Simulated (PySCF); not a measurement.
Species: C9H9NS.
SMILES with atom numbers: `[CH3:1][CH2:2][c:3]1[cH:4][cH:5][c:6]2[s:7][cH:8][n:9][c:10]2[cH:11]1`

Definitions: NICS(0) = −σiso at the ring centroid; NICS(1) = −σiso and NICS(1)zz = −σzz at ±1 Å along the ring normal z. Level: GIAO PBE0/pcSseg-1 (PySCF, non-relativistic, gas phase) on the PBE0-D3(BJ)/def2-SVP geometry, one conformer.

Rings: 1. C3–C4–C5–C6–C10–C11; 2. C6–S7–C8–N9–C10.

| set | NICS(0) | NICS(1), two faces | NICS(1)zz, two faces |
| --- | --- | --- | --- |
| P | -10.7 | -10.8 / -10.8 | -23.8 / -23.7 |
| Q | -9.8 | -11.6 / -11.7 | -28.2 / -28.9 |

Problem. Which set (ppm) belongs to which ring?

Solution. P = 2, Q = 1.
- 1 (6-membered carbocycle; formal bonds all aromatic): mean NICS(1)zz -28.6 ppm, shielded. For a flat ring without four-coordinate atoms the NICS criterion counts such a value as aromatic, though in fused rings the probe also feels the neighbouring ring.
- 2 (5-membered ring with N and S; formal bonds all aromatic): mean NICS(1)zz -23.7 ppm, shielded, aromatic by this magnetic criterion (flat ring, no four-coordinate atom), though in fused rings the probe also feels the neighbouring ring.

Problem. How do the rings differ in shape?

Solution. 
```csv
ring,bond lengths (Å),rms pucker (Å),HOMA,nearest outside atom to a NICS(1) probe (Å)
1,"1.412, 1.387, 1.397, 1.415, 1.402, 1.390",0.00,0.93,hydrogen 2.67
2,"1.736, 1.749, 1.287, 1.378, 1.415",0.00,0.72,hydrogen 2.50
```

HOMA = 1 − mean of α(R − Ropt)² over the ring bonds, with Krygowski's 1993 parameters (CC: Ropt 1.388 Å, α 257.7 Å⁻²; CN: Ropt 1.334 Å, α 93.52 Å⁻²; CS: Ropt 1.677 Å, α 94.09 Å⁻²).

Conformer computed: `[CH3:1][CH2:2][c:3]1[cH:4][cH:5][c:6]2[s:7][cH:8][n:9][c:10]2[cH:11]1`: C1–C2–C3–C4 -84°.

Cost: the PBE0/pcSseg-1 NMR shielding run behind this (20 atoms in its input) needed 37 s of wall time on 2 threads of AMD EPYC 9R45, with a peak memory of 1.9 GiB. The host was shared, so the time is rough.
